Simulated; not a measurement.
Mo2C2⁺. Charge 1, multiplicity 2. Geometry PBE0-D4/def2-TZVP; atoms count from 1.

```csv
atom,x (Å),y (Å),z (Å)
Mo1,-0.731,-0.016,1.494
Mo2,-0.858,0.553,-0.604
C3,0.887,-0.155,-1.093
C4,0.702,-0.382,0.202
```

In the def2 sets Mo takes a core potential; there is no spin–orbit coupling. The relaxed charge 1 doublet is spin-contaminated (final ⟨S²⟩ up to 1.39, 0.75 for a pure state). The structure comes from a short search, and lower isomers may exist.

Q: Estimate the Mulliken populations from the PBE0/def2-TZVP orbitals of the program.

A: 
```
atom  charge (e)  spin (α − β)  d electrons
 Mo1        0.71         -0.02         4.63
 Mo2        0.74          1.04         4.44
  C3       -0.28          0.02            –
  C4       -0.16         -0.05            –
```
Mulliken values depend strongly on the basis.

Q: Where does the spin sit?

A: Summed by element: Mo 1.03, C -0.03, of 1 unpaired in all. Largest on single atoms: Mo2 1.04, C4 -0.05, C3 0.02.

Q: And the Mayer bond orders between heavy atoms (over 0.3)?

A: Mo1–Mo2 2.87 (2.18 Å); Mo1–C4 1.11 (1.96 Å); Mo2–C3 1.36 (1.95 Å); Mo2–C4 0.85 (1.99 Å); C3–C4 1.52 (1.33 Å).
